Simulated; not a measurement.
Complexes of Cr with 3 d electrons: PBE-D4/def2-SVP single points on relaxed structures, gas phase. HOMO and LUMO are taken over both spins. Binding counts from free atoms in the multiplicity of their measured ground term, without zero-point energy. Levels of anions in sets without diffuse functions are rough. Names give formal oxidation states. A dash marks a value that wasn't run or was left out as unsound. The structures are stationary points that may keep the symmetry of their start.

| species | atoms | state | geometry | HOMO (eV) | LUMO (eV) | gap (eV) | binding per atom (eV) | point group (within 0.1 Å) |
| --- | --- | --- | --- | --- | --- | --- | --- | --- |
| mer-Cr(acnac)3 (C15H24CrN3O3) | 46 | quartet | PBE-D4/def2-SVP | -3.74 | -2.25 | 1.49 | 4.75 | – |
| CrCl hexadecafluorophthalocyanine (CrC32N8ClF16) | 58 | quartet | PBE-D4/def2-SVP | -5.47 | -4.39 | 1.08 | 6.16 | C4v |
| trans-[Cr(NCS)2(acac)2]- (C12H14CrN2O4S2⁻) | 35 | quartet | PBE-D4/def2-SVP | -1.18 | 0.15 | 1.34 | – | – |
| CrCl tetracyanoporphyrin (C24H8ClCrN8) | 42 | quartet | PBE-D4/def2-SVP | -5.89 | -4.64 | 1.25 | 6.10 | C4v |
| Cr(OAc)3 (C6H9CrO6) | 22 | quartet | PBE-D4/def2-SVP | -5.50 | -2.74 | 2.76 | 4.91 | C3 |
| CrCl octafluoroporphyrin (C20H4ClCrF8N4) | 38 | quartet | PBE-D4/def2-SVP | -5.22 | -3.76 | 1.45 | 5.89 | C4v |
| CrF3 | 4 | quartet | r2SCAN-D4/def2-TZVP | -6.25 | -4.61 | 1.63 | 3.98 | D3h |

Q: Estimate the rows for fac-CrBr3(py)3 (C15H15Br3CrN3) (quartet, PBE-D4/def2-SVP geometry); fac-Cr(formylacetonate)3 (C12H15CrO6) (quartet, PBE-D4/def2-SVP geometry); trans-[Cr(NH3)2(acac)2]+ (C10H20CrN2O4⁺) (quartet, PBE-D4/def2-SVP geometry).

A: 
```csv
species,atoms,state,geometry,HOMO (eV),LUMO (eV),gap (eV),binding per atom (eV),point group (within 0.1 Å)
fac-CrBr3(py)3 (C15H15Br3CrN3),37,quartet,PBE-D4/def2-SVP,-4.59,-2.96,1.63,4.98,–
fac-Cr(formylacetonate)3 (C12H15CrO6),34,quartet,PBE-D4/def2-SVP,-4.66,-2.89,1.76,5.00,C3
trans-[Cr(NH3)2(acac)2]+ (C10H20CrN2O4⁺),37,quartet,PBE-D4/def2-SVP,-8.13,-6.45,1.67,–,C2h
```

The gap (eV) runs from 1.08 (CrCl hexadecafluorophthalocyanine) to 2.76 (Cr(OAc)3).

Run times: 33 of the runs behind this (inputs of 4 to 58 atoms) took 1 to 73 s of wall time each (median 12 s), on 2 to 4 threads of AMD EPYC 7R13 or Arm Neoverse V1, plus one NVIDIA H100 GPU for 30 of the runs. Of these: PBE-D4/def2-SVP single point (13 runs, 4 to 58 atoms), 1 to 13 s each on 2 to 4 threads, plus one NVIDIA H100 GPU for 12 of the runs; r2SCAN-D4/def2-TZVP relaxation (4 atoms), 8.5 s on 4 threads; PBE-D4/def2-SVP relaxation (9 runs, 22 to 58 atoms), 20 to 73 s each on one NVIDIA H100 GPU, with 2 to 4 threads. Each time covers all that its run computed. The hosts and some GPUs were shared, so the times are rough. The program was a development build.
